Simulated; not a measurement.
Program: an electronic-structure code.

Input file:

```yaml
crystal:
  periodic: [false, false, false]
  atoms:
    - { symbol: Si, position_ang: [-1.784007, -0.148924, -0.639231] }
    - { symbol: Br, position_ang: [-1.591262, -2.157796, 0.215738] }
    - { symbol: F, position_ang: [-0.564207, 0.118559, -1.650308] }
    - { symbol: F, position_ang: [-1.686809, 0.939729, 0.541392] }
    - { symbol: H, position_ang: [-3.0605, 0.015653, -1.352238] }
    - { symbol: H, position_ang: [1.573946, -0.806379, 0.311532] }
    - { symbol: C, position_ang: [1.737904, 0.246945, 0.577296] }
    - { symbol: H, position_ang: [2.586272, 0.320747, 1.270304] }
    - { symbol: H, position_ang: [0.837217, 0.650252, 1.059463] }
    - { symbol: H, position_ang: [1.951448, 0.821314, -0.333948] }
basis:
  gaussian: { orbitals: def2-SVP }
hamiltonian:
  xc: r2scan
  dispersion: d4
neb:
  order_check: false
  images: 2
  f_tol: 0.05
  max_iterations: 8
  climbing: true
  final_atoms:
    - { symbol: Si, position_ang: [-0.77607484, 0.6341039, -0.30495117] }
    - { symbol: Br, position_ang: [0.29530657, -3.24862456, 0.06938581] }
    - { symbol: F, position_ang: [-0.55209711, -0.42761364, -1.52840516] }
    - { symbol: F, position_ang: [-1.0984258, 2.04981529, -1.01725047] }
    - { symbol: H, position_ang: [-1.986065, 0.20802729, 0.43325372] }
    - { symbol: H, position_ang: [0.00731768, -2.29437164, -0.95575424] }
    - { symbol: C, position_ang: [0.78012572, 0.75172353, 0.67270748] }
    - { symbol: H, position_ang: [1.04236141, -0.22916499, 1.10101589] }
    - { symbol: H, position_ang: [0.67436398, 1.47349857, 1.49838213] }
  initial_path: idpp
```

Launched with:

```bash
$ dft run input.yaml --threads 4 --pin off --max-ram 5120MiB --backend cpu --events-out ev --progress --plain --runs-dir out
```

Does this input run?

The program refused the input.

```
Error: invalid value for `neb.final_atoms`: lists 9 atoms but crystal.atoms has 10 — the final endpoint must contain the same atoms in the same order
```

Cost: the r2SCAN-D4/def2-SVP path search behind this (10 atoms in its input) lasted 0.04 s of wall time on 4 threads of Arm Neoverse N1. The host was shared with other jobs. The program was a development build.
